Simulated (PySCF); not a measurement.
Question: Give a CAM-B3LYP/def2-SVP geometry of InChI=1S/C3HN3O/c4-1-3-6-5-2-7-3/h2H.

Answer: 
```xyz
8
C3HN3O angstrom
N      3.0119   -0.1868    0.7839
C      1.9182   -0.0463    0.4488
C      0.5655    0.1295    0.0312
N      0.0897    1.0303   -0.7609
N     -1.2571    0.7864   -0.8458
C     -1.4903   -0.2384   -0.1027
O     -0.3819   -0.7135    0.4885
H     -2.4376   -0.7355    0.0918
```

Orientation and origin are arbitrary. Atoms count from 1 in this order. N4 (pyridine-type nitrogen) is bent (angle 106.0°). The C–N distances run from 1.153 Å (N1≡C2, drawn triple) to 1.290 Å (C3–N4, aromatic), a spread of 0.137 Å. The 7 heavy atoms lie in one plane (0.002 Å rms). The 5-membered ring C3–N4–N5–C6–O7 has internal angles of 102.1° to 112.7°; it is planar, 0.00 Å rms from its mean plane, widest ring torsion 0°.

Bonds between heavy atoms (Å): N1≡C2 1.153, C2–C3 1.427, C3–N4 1.290, N4–N5 1.371, N5–C6 1.287, C6–O7 1.343, C3–O7 1.348.

Computed with PySCF, CAM-B3LYP/def2-SVP geometry optimisation, gas phase.

Point group: Cs (tolerance 0.08 Å). No frequency check.

Cost: the CAM-B3LYP/def2-SVP geometry optimisation behind this (8 atoms in its input) took 22 s of wall time on one thread of Intel Xeon 6975P-C, with a peak memory of 0.46 GiB. The host was shared with other jobs, which can slow a run.
